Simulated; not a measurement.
Values are calculated unless marked as measured or tabulated.
At4+, configuration [Hg] 6p1. Level of theory: scalar-relativistic Kohn-Sham, PBEsol, spin-polarised, spherical densities, point nucleus; open shells are filled with parallel spins first (spin-orbit coupling, left out, can overturn this in heavy ions) (a radial shooting solver on a logarithmic mesh with Libxc functionals).

Local quantities along the radius. ELF = 1/(1 + alpha^2) is the electron localisation function; alpha = (tau - tau_W)/tau_unif compares the Pauli kinetic energy density with that of the uniform gas (summed over spins). tau is taken from the large components.

r (bohr)	ELF	alpha
0.001065	1.000	0.02231
0.001432	0.999	0.02519
0.001941	0.999	0.02976
0.002609	0.999	0.03692
0.003508	0.998	0.04897
0.004717	0.995	0.07072
0.006342	0.987	0.1136
0.008526	0.959	0.2069
0.01146	0.847	0.4251
0.01554	0.548	0.9081
0.02089	0.339	1.398
0.02808	0.438	1.132
0.03776	0.684	0.6795
0.05076	0.726	0.6150
0.06825	0.475	1.051
0.09176	0.374	1.293
0.1244	0.662	0.7148
0.1672	0.630	0.7664
0.2248	0.293	1.554
0.3022	0.600	0.8164
0.4063	0.693	0.6657
0.5463	0.368	1.310
0.7345	0.466	1.070
0.9954	0.665	0.7100
1.338	0.478	1.045
1.799	0.388	1.256
2.419	0.452	1.100
3.252	0.241	1.776
4.373	0.017	7.670
5.879	0.000	88.94

On this mesh the ELF has minima near r = 0.021, 0.079, 0.22, 0.64, 1.8 bohr, which separate the shells, and maxima near 0.044 (0.74), 0.14 (0.71), 0.35 (0.71), 1.00 (0.66), 2.4 (0.45).

Time and hardware: the calculation behind this took 0.44 s of wall time on one thread (processor not recorded).
